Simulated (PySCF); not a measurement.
Work out the structure from these simulated measurements.

Elements present: C, F, Ga, H and Se. Monoisotopic mass: 235.8843 u.

| Item | Value |
| --- | --- |
| Triplet | lowest triplet excitation (Tamm–Dancoff): 5.67 eV [TDA PBE0/def2-SVPD] |
| 13C NMR | chemical shifts (computed TMS as zero) by class: 19.3 (2 C) ppm [GIAO B3LYP/pcSseg-1 (pcSseg-2 on Ga)] |
| UV, strongest line | among the 15 lowest singlet transitions: S2 at 6.82 eV (182 nm, f = 0.191) [TDDFT PBE0/def2-SVPD] |
| 1H NMR | chemical shifts (computed TMS as zero) by class: 2.44 (6 H) ppm [GIAO B3LYP/pcSseg-1 (pcSseg-2 on Ga)] |
| Rotational structure | rotational constants A, B, C: 1.845, 0.900, 0.837 GHz [PBE0-D3(BJ)/def2-SVP] |
| Polarisability | 76.3 au [PBE0/def2-SVPD] |
| UV, first state | lowest singlet excitation: 6.18 eV (200 nm, f = 0.001) [TDDFT PBE0/def2-SVPD] |

The electronic properties come from PySCF, for the isolated species, density fitting. Levels stand in brackets. Geometry: PBE0-D3(BJ)/def2-SVP; no solvent, vibrations or thermal averaging. The calculation is non-relativistic and has no spin–orbit coupling, an omission that weighs most on gallium and selenium. NMR classes are plain means over equivalent atoms (diastereotopic ones count apart unless rotation or inversion swaps them), as if these changed places fast.

Q: Which formula fits the mass and the elements?

A: C2H6F3GaSe (calculated 235.8843). No other formula that holds each of these elements comes within 0.0003 u with a fitting electron parity and a possible valence count.

Q: Propose a structure and show how it fits.

A: 2 carbons fall into 1 class: carbon bonded to Se and 3 H (19.3 ppm, 2 C). All hydrogens form one class (2.44 ppm): hydrogen on carbon. The optimised geometry has point group C1 and is an asymmetric top. Structure: `C[Se](C)->[Ga]([F])([F])[F]` (Ga(SeMe2)F3). The assignments are read from this structure; whether some other isomer fits the data as well wasn't checked. NMR values of atoms bound to Se lack the spin–orbit term that these neighbours bring.

Wall-clock times with 13 atoms in the input: B3LYP/pcSseg-1 Ga:pcSseg-2 NMR shielding, 33 s; TDDFT PBE0/def2-SVPD, 70 s; PBE0-D3(BJ)/def2-SVP geometry optimisation, 3.8 min. They ran on one thread of Arm Neoverse V2. This isn't a like-for-like benchmark. The hosts were shared with other jobs.
